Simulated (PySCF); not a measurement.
**Diatomics of I with the sixth-period p block**

r²SCAN with double-zeta basis sets in PySCF, for the lowest determinant that a PBE0 search found; no spin–orbit coupling. De refers to high-spin ground-configuration atoms. A positive dipole means M(−)I(+).

```csv
M,basis,state (unpaired electrons),Re (Å),ωe (cm⁻¹),De (eV),μ (D)
Tl,def2-SVP,singlet (closed shell),2.869,150,3.63,-4.54
Pb,def2-SVP,doublet (π ↑),2.830,166,3.01,-3.28
At,cc-pVDZ-PP,singlet (closed shell),2.800,184,1.79,-0.71
```

The shortest bond is that of AtI (2.800 Å), the longest that of TlI (2.869 Å). TlI is bound most strongly (3.63 eV) and AtI least (1.79 eV).

The rows differ in basis set, which adds steps of its own.

The state changes along the series, so neighbouring rows are not always alike in their bonding.

Spin–orbit coupling is left out, which matters for elements this heavy, above all for dissociation energies. States were picked by a PBE0 search and need not be the measured ground states.
